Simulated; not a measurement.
Values are calculated unless marked as measured or tabulated.
Correlation energies from several functionals, in hartree. Species: Cn [Rn] 5f14 6d10 7s2; Ac2+ [Rn] 7s1; Mn [Ar] 3d5 4s2; Sr2+ [Kr]. Code: a radial shooting solver on a logarithmic mesh with Libxc functionals. Model: non-relativistic Kohn-Sham, PBE, spin-polarised, spherical densities, point nucleus. Every spin shell is full or empty, so the densities are truly spherical. Functionals are evaluated on that one density, not self-consistently.

functional       Cn     Ac2+        Mn     Sr2+
PW92        -12.205  -9.2125   -2.0527  -3.3794
PZ          -12.223  -9.2236   -2.0420  -3.3775
PBEsol      -8.2425  -6.0819   -1.2050  -2.0723
LYP         -6.2578  -4.7573   -1.0853  -1.7931
AM05        -11.581  -8.6955   -1.8799  -3.1271
OP (B88)    -6.1745  -4.6687   -1.0370  -1.7388
TPSS        -7.4158  -5.4339   -1.0469  -1.8192
SCAN        -7.4755  -5.4759   -1.0584  -1.8053
r2SCAN      -7.4756  -5.4966   -1.0664  -1.8209
B95         -9.2860  -6.7952   -1.2340  -2.1996
Tao-Mo      -7.2921  -5.3214  -0.98264  -1.7379

Timing: 4 timed runs behind this needed 0.17 to 0.38 s of wall time each, on one thread (processor not recorded).
